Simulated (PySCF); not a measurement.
A calculated (UHF, PySCF 2.14, cc-pVQZ-X2C, the spin-free X2C one-electron Hamiltonian (Gaussian nucleus)) atom or ion has these occupied shells.

| shell | electrons | orbital energy (eV) | rms radius, mean of both spins (bohr) |
| --- | --- | --- | --- |
| 1s β | 1 | -104492.2 | 0.0163 |
| 1s α | 1 | -104492.2 | 0.0163 |
| 2s α | 1 | -19375.4 | 0.0661 |
| 2s β | 1 | -19375.4 | 0.0661 |
| 2p α | 3 | -16443.5 | 0.0617 |
| 2p β | 3 | -16443.5 | 0.0617 |
| 3s α | 1 | -4890.3 | 0.168 |
| 3s β | 1 | -4890.3 | 0.168 |
| 3p α | 3 | -4051.1 | 0.173 |
| 3p β | 3 | -4051.1 | 0.173 |
| 3d α | 5 | -3218.1 | 0.158 |
| 3d β | 5 | -3218.1 | 0.158 |
| 4s α | 1 | -1246.9 | 0.365 |
| 4s β | 1 | -1246.9 | 0.365 |
| 4p α | 3 | -966.43 | 0.391 |
| 4p β | 3 | -966.42 | 0.391 |
| 4d α | 5 | -648.53 | 0.411 |
| 4d β | 5 | -648.51 | 0.411 |
| 4f α | 7 | -309.12 | 0.420 |
| 4f β | 7 | -309.10 | 0.420 |
| 5s α | 1 | -276.45 | 0.779 |
| 5s β | 1 | -276.40 | 0.779 |
| 5p α | 3 | -189.49 | 0.874 |
| 5p β | 3 | -189.43 | 0.874 |
| 5d α | 5 | -85.785 | 1.06 |
| 5d β | 5 | -85.719 | 1.06 |
| 6s α | 1 | -48.393 | 1.81 |
| 6s β | 1 | -48.188 | 1.81 |
| 6p α | 3 | -26.633 | 2.22 |
| 6p β | 3 | -26.070 | 2.22 |
| 6d α | 1 | -7.983 | 4.09 |

Task: Name the element and its charge.

Result: Ra+ (radium, charge +1), in [Rn] 6d1, 2D determinant (an excited configuration).
